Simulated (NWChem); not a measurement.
```
                SMILES  formula  geometry optimised at
-  -------------------  -------  ---------------------
A  [CH3][In]([CH3])[F]  C2H6FIn          PBE0/def2-SVP
B   [CH3][Y]([CH3])[F]   C2H6FY          PBE0/def2-SVP
C      [GaH]([OH])[OH]   GaH3O2    PBE-D3(BJ)/def2-SVP
D  [CH3][La]([CH3])[F]  C2H6FLa          PBE0/def2-SVP
```

Rank by static isotropic polarisability, lowest first, as NWChem gives it at PBE0/def2-SVPD; def2 core potentials past Kr. Flexible species stand in one conformer each, which need not be the lowest.

C (37.2 bohr³), A (61.3 bohr³), B (68.1 bohr³), D (80.0 bohr³)
